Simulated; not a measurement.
`F[SiH2][CH2][GeH3]` + `CC(O)(O)O` → `OC(O)(O)[SiH2]F` + `C[CH2][GeH3]`  (formal exchange of groups at the Si–C bond)

Program: an electronic-structure code. Geometries: PBE0-D4/def2-TZVP. ΔE: electronic, gas phase. CCSD(T)/CBS adds triple-zeta CCSD(T) − MP2 to the extrapolated MP2 energy (def2 sets, frozen cores). DFT in def2-TZVPP. For Ge outer-core shells are correlated without core-valence functions, which leaves a few kJ/mol of doubt a bond. Scalar relativity is left out up to krypton. One conformer a species, not always the lowest.

`F[SiH2][CH2][GeH3]`:

```xyz
11

F     0.495   -2.191    1.918
Si   -0.343   -1.089    1.108
C     0.767   -0.162   -0.044
Ge   -0.158    1.214   -1.096
H    -1.404   -1.807    0.358
H    -0.953   -0.177    2.107
H     1.239   -0.857   -0.744
H     1.563    0.330    0.523
H     0.848    1.915   -2.022
H    -0.792    2.256   -0.160
H    -1.264    0.570   -1.949
```

`CC(O)(O)O`:

```xyz
11

C    -0.348   -1.037    0.395
C     0.145    0.270   -0.194
O    -0.271    1.289    0.672
O    -0.327    0.488   -1.484
O     1.527    0.293   -0.363
H     0.068   -1.187    1.392
H    -0.041   -1.856   -0.255
H    -1.435   -1.029    0.484
H     0.050    2.113    0.287
H    -1.287    0.499   -1.436
H     1.920    0.157    0.503
```

`OC(O)(O)[SiH2]F`:

```xyz
11

O     0.974    0.080   -1.240
C     0.089   -0.427   -0.268
O     0.635   -1.476    0.440
O    -1.020   -0.894   -0.981
Si   -0.470    0.924    0.967
F     0.844    1.685    1.487
H     1.752    0.425   -0.788
H     0.766   -2.205   -0.182
H    -1.085   -0.373   -1.789
H    -1.299    1.904    0.226
H    -1.187    0.356    2.129
```

`C[CH2][GeH3]`:

Z-matrix (Å, degrees):
```
C
C 1 1.522
H 1 1.094 2 111.5
H 1 1.093 2 111.5 3 -120.0
H 1 1.093 2 111.5 3 120.0
Ge 2 1.960 1 113.0 3 180.0
H 2 1.093 1 110.8 3 -59.1
H 2 1.093 1 110.8 3 59.0
H 6 1.541 2 110.0 1 -59.6
H 6 1.541 2 110.0 1 59.6
H 6 1.540 2 111.1 1 -180.0
```

| level | ΔE (kJ/mol) |
| --- | --- |
| PBE0-D4 | 61.5 |
| MP2/def2-TZVPP | 68.9 |

Q: What does CCSD(T)/CBS give? (Best estimate.)

A: The calculation gave: +66.0 kJ/mol. The listed levels differ from it by -4.5, 2.9 kJ/mol.

Largest T1 diagnostic among the species: 0.012.

From PBE to PBE0 (25 % exact exchange), in def2-TZVPP and without D4, ΔE moves by +8.8 kJ/mol.

CCSD(T)/CBS has its own doubt, a few kJ/mol and more with outer-core shells, so smaller differences from it don't rank the levels.

Wall times of runs on species here (11 atoms): PBE0-D4/def2-TZVPP single point (4 runs), 0.95 to 3.3 s each; PBE0-D4/def2-TZVP relaxation (4 runs), 8 to 33 s each; CCSD(T)/def2-TZVPP single point (4 runs), 41 s to 3.1 min each; PBE0-D4/def2-TZVP vibrational analysis (2 runs), 96 s to 2.2 min each. They ran on 4 threads of various AMD EPYC, Arm Neoverse and Intel Xeon processors (where recorded). Some hosts were shared, and the program was a development build.
